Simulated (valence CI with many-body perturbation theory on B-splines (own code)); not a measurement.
Ds⁹⁶⁺: calculated level list

Method: valence CI with perturbative core correlation (CI+MBPT): four valence electrons over a frozen Dirac-Fock core [Ne], a basis of 9 s, 9 p, 8 d, 6 f, 3 g, 1 h functions for each j, with the one-electron correlation potential Σ1 (screened to all orders), the two-electron term Σ2, the three-electron term Σ3, Breit, model QED; selected single and double excitations, second order for the rest, scaled by the run's own slope (own B-spline code, finite nucleus).

No measured spectrum was set against this ion. As an estimate, large intervals hold to a few tenths of a per cent, small ones and those within an open d or f shell to about a per cent.

Levels 1 to 45 of 46, with energies above the lowest level, (3s^2 3p1/2^2) J=0. "Leading %" is the weight of the configuration and term that name the level; weights of strongly mixed levels are sums over their largest components and can fall short, so below about 35 % the name and the second component can differ from the true leading terms, or belong to a minority configuration. In the jj column 3d3/2^4 stands for four electrons in 3d with j = 3/2.

```tsv
No.	Configuration	Term	J	E (eV)	Leading %	Leading jj	Second component
1	3s²3p²	³P	0	0.0	67	3s^2 3p1/2^2 (100 %)	33 % 3s²3p² ¹S
2	3s²3p²	³P	1	2688.9	100	3s^2 3p1/2 3p3/2 (100 %)	
3	3s²3p²	¹D	2	2701.6	66	3s^2 3p1/2 3p3/2 (100 %)	34 % 3s²3p² ³P
4	3s3p³	³P°	2	3014.5	48	3s 3p1/2^2 3p3/2 (96 %)	23 % 3s3p³ ⁵S°
5	3s3p³	¹P°	1	3048.5	22	3s 3p1/2^2 3p3/2 (69 %)	20 % 3s3p³ ³D°
6	3s²3p3d	³F°	2	3053.3	73	3s^2 3p1/2 3d3/2 (97 %)	19 % 3s²3p3d ¹D°
7	3s²3p3d	³D°	1	3146.2	35	3s^2 3p1/2 3d3/2 (69 %)	22 % 3s²3p3d ¹P°
8	3s3p²3d	³D	1	3388.1	49	3s 3p1/2^2 3d3/2 (100 %)	33 % 3s3p²3d ⁵F
9	3s3p²3d	³D	2	3401.7	30	3s 3p1/2^2 3d3/2 (100 %)	16 % 3s3p²3d ³F
10	3s²3p3d	³P°	2	3589.7	48	3s^2 3p1/2 3d5/2 (100 %)	35 % 3s²3p3d ³D°
11	3s²3p3d	³F°	3	3594.6	46	3s^2 3p1/2 3d5/2 (100 %)	32 % 3s²3p3d ¹F°
12	3s3p²3d	³D	3	3916.6	40	3s 3p1/2^2 3d5/2 (100 %)	16 % 3s3p²3d ⁵D
13	3s3p²3d	³D	2	3942.5	27	3s 3p1/2^2 3d5/2 (100 %)	23 % 3s3p²3d ³F
14	3s²3p²	³P	2	5407.9	66	3s^2 3p3/2^2 (99 %)	33 % 3s²3p² ¹D
15	3s²3p²	¹S	0	5441.6	66	3s^2 3p3/2^2 (99 %)	32 % 3s²3p² ³P
16	3s3p³	³D°	2	5682.5	50	3s 3p1/2 3p3/2^2 (94 %)	43 % 3s3p³ ⁵S°
17	3s3p³	³D°	3	5715.8	95	3s 3p1/2 3p3/2^2 (95 %)	
18	3s3p³	³P°	0	5727.1	76	3s 3p1/2 3p3/2^2 (76 %)	23 % 3s²3p3d ³P°
19	3s3p³	¹D°	2	5747.0	45	3s 3p1/2 3p3/2^2 (59 %)	20 % 3s²3p3d ³D°
20	3s3p³	³P°	1	5753.1	22	3s 3p1/2 3p3/2^2 (66 %)	19 % 3s²3p3d ³P°
21	3s3p³	³P°	1	5780.3	36	3s 3p1/2 3p3/2^2 (99 %)	25 % 3s3p³ ³S°
22	3s²3p3d	³F°	3	5809.2	49	3s^2 3p3/2 3d3/2 (95 %)	38 % 3s²3p3d ¹F°
23	3s²3p3d	³P°	0	5831.1	76	3s^2 3p3/2 3d3/2 (76 %)	24 % 3s3p³ ³P°
24	3s²3p3d	³P°	1	5831.6	35	3s^2 3p3/2 3d3/2 (66 %)	26 % 3s²3p3d ³D°
25	3s3p³	¹D°	2	5834.6	32	3s^2 3p3/2 3d3/2 (53 %)	29 % 3s²3p3d ³D°
26	3s3p²3d	⁵F	2	6029.6	36	3s 3p1/2 3p3/2 3d3/2 (89 %)	16 % 3s3p²3d ³F
27	3s3p²3d	⁵D	0	6037.6	77	3s 3p1/2 3p3/2 3d3/2 (97 %)	14 % 3s3p²3d ³P
28	3s3p²3d	⁵D	1	6040.7	47	3s 3p1/2 3p3/2 3d3/2 (100 %)	24 % 3s3p²3d ⁵F
29	3s3p²3d	⁵F	3	6050.3	38	3s 3p1/2 3p3/2 3d3/2 (100 %)	36 % 3s3p²3d ³F
30	3s3p²3d	³G	4	6079.4	34	3s 3p1/2 3p3/2 3d3/2 (99 %)	23 % 3s3p²3d ¹G
31	3p⁴	³P	2	6083.3	32	3s 3p1/2 3p3/2 3d3/2 (50 %)	16 % 3p⁴ ¹D
32	3s3p²3d	³F	2	6099.4	48	3s 3p1/2 3p3/2 3d3/2 (82 %)	12 % 3s²3d² ³F
33	3p⁴	¹S	0	6110.3	35	3p1/2^2 3p3/2^2 (53 %)	18 % 3p⁴ ³P
34	3s3p²3d	¹F	3	6117.6	27	3s 3p1/2 3p3/2 3d3/2 (100 %)	23 % 3s3p²3d ³G
35	3s3p²3d	³D	1	6127.5	26	3s 3p1/2 3p3/2 3d3/2 (100 %)	14 % 3s3p²3d ³P
36	3s3p²3d	³F	3	6130.2	26	3s 3p1/2 3p3/2 3d3/2 (100 %)	23 % 3s3p²3d ³G
37	3s3p²3d	³D	1	6132.4	36	3s 3p1/2 3p3/2 3d3/2 (100 %)	22 % 3s3p²3d ⁵P
38	3s3p²3d	³D	2	6142.2	16	3s 3p1/2 3p3/2 3d3/2 (81 %)	12 % 3p⁴ ³P
39	3s²3d²	³F	2	6175.3	22	3s 3p1/2 3p3/2 3d3/2 (48 %)	19 % 3s3p²3d ³F
40	3s3p²3d	³D	1	6183.9	34	3s 3p1/2 3p3/2 3d3/2 (100 %)	28 % 3s3p²3d ¹P
41	3s²3d²	³P	0	6190.3	24	3s^2 3d3/2^2 (38 %)	24 % 3p⁴ ¹S
42	3s²3d²	³F	2	6241.0	32	3s 3p1/2 3p3/2 3d3/2 (48 %)	16 % 3s3p²3d ³F
43	3s²3p3d	³F°	4	6271.2	99	3s^2 3p3/2 3d5/2 (99 %)	
44	3s²3d²	³P	0	6283.2	34	3s^2 3d3/2^2 (54 %)	32 % 3s3p²3d ³P
45	3s²3p3d	¹D°	2	6289.6	45	3s^2 3p3/2 3d5/2 (99 %)	42 % 3s²3p3d ³P°
```

The ionisation energy to 3s²3p ²P°1/2 of the next ion comes out as 18379 eV (NIST: 18400 ± 400 eV (theoretical)). All 46 levels together are meant to be complete up to 6326.6 eV.

Timing: the run behind this took 24 s (wall time) on one thread of Arm Neoverse V2. The host was shared with other jobs.
